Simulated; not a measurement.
Reaction (redistribution): `C[O][Hf]([NH2])([OH])[OH]` + `C[O][SnH]([Cl])[O][SiH3]` → `C[O][Hf]([NH2])([OH])[O][SiH3]` + `C[O][SnH]([OH])[Cl]`

Gas-phase electronic energies from the program, PBE0-D4/def2-TZVP geometries. CCSD(T)/CBS adds triple-zeta CCSD(T) − MP2 to the extrapolated MP2 energy (def2 sets, frozen cores). def2 core potentials past Kr. For Hf, Sn outer-core shells are correlated without core-valence functions, which leaves a few kJ/mol of doubt a bond. Each species was taken in one conformer, which may not be the lowest.

`C[O][Hf]([NH2])([OH])[OH]`:

Cartesian coordinates in Å:
```
C 1.527 -1.484 1.149
O 0.747 -0.423 0.721
Hf -0.489 0.727 -0.209
N -1.256 -0.228 -1.847
O -1.981 1.115 0.962
O 0.478 2.277 -0.857
H 2.583 -1.194 1.196
H 1.221 -1.811 2.150
H 1.439 -2.340 0.469
H -2.106 -0.772 -1.864
H -0.866 -0.206 -2.778
H -2.443 1.387 1.748
H 1.146 2.953 -0.840
```

`C[O][SnH]([Cl])[O][SiH3]`:

```xyz
13

C     1.131    0.107    1.889
O     0.604   -1.168    1.579
Sn    0.040   -1.589   -0.225
Cl    1.822   -1.148   -1.641
O    -1.334   -0.318   -0.730
Si   -1.374    1.145   -1.468
H     0.387    0.901    1.760
H     1.437    0.091    2.938
H     2.010    0.350    1.280
H    -0.531   -3.172   -0.310
H    -1.156    1.012   -2.933
H    -2.710    1.742   -1.223
H    -0.326    2.048   -0.916
```

`C[O][Hf]([NH2])([OH])[O][SiH3]`:

Cartesian coordinates in Å:
```
C 1.006 -2.061 -1.917
O 0.885 -1.033 -0.994
Hf 0.694 0.312 0.358
N 1.205 2.108 -0.467
O 1.812 0.081 1.913
O -1.195 0.334 0.899
Si -2.758 0.542 1.284
H 1.454 -1.693 -2.846
H 1.641 -2.863 -1.526
H 0.024 -2.486 -2.154
H 1.685 2.852 0.018
H 1.029 2.402 -1.417
H 2.304 -0.317 2.623
H -3.528 1.037 0.109
H -2.902 1.530 2.389
H -3.359 -0.746 1.728
```

`C[O][SnH]([OH])[Cl]`:

Z-matrix (Å, degrees):
```
C
O 1 1.411
H 1 1.093 2 107.7
H 1 1.097 2 112.0 3 118.6
H 1 1.096 2 112.4 3 -119.1
Sn 2 1.945 1 122.2 3 170.4
Cl 6 2.325 2 105.6 1 -40.8
O 6 1.938 2 104.5 1 -157.1
H 6 1.692 2 116.4 1 82.3
H 8 0.961 6 112.7 2 41.2
```

```
         level  ΔE (kJ/mol)
 HF/def2-TZVPP        -16.8
MP2/def2-QZVPP        -12.2
```

(1) What does CCSD(T)/CBS give? (Estimate.)

Largest T1 diagnostic among the species: 0.015.

## Answers

(1) The calculation gave: -11.4 kJ/mol. The listed levels differ from it by -5.4, -0.8 kJ/mol.

The D4 term adds +5.9 kJ/mol with B3LYP and +3.3 kJ/mol with PBE0; it sums over pairs of atoms, weighted by their polarisabilities, and B3LYP, whose exchange is more repulsive, gets the larger term.

B3LYP here is the variant with VWN-RPA as its local correlation; programs differ in this.

CCSD(T)/CBS has its own doubt, a few kJ/mol and more with outer-core shells, so smaller differences from it don't rank the levels.

Wall-clock times of runs on species here (10 to 16 atoms): PBE0-D4/def2-TZVPP single point (4 runs), 2 to 8 s each on 2 threads, plus one NVIDIA H100 GPU for 3 of the runs; MP2/def2-QZVPP single point (4 runs), 3.8 to 11 s each on one NVIDIA H100 GPU, with 2 threads; CCSD(T)/def2-TZVPP single point (4 runs), 6.5 to 28 s each on one NVIDIA H100 GPU, with 2 threads; PBE0-D4/def2-TZVP relaxation (4 runs), 32 s to 3 min each on one NVIDIA H100 GPU, with 2 threads; PBE0-D4/def2-TZVP vibrational analysis (2 runs), 2.5 min each on one NVIDIA H100 GPU, with 2 threads. The processor was AMD EPYC 7R13 (where recorded). Some hosts and some GPUs were shared, and the program was a development build.
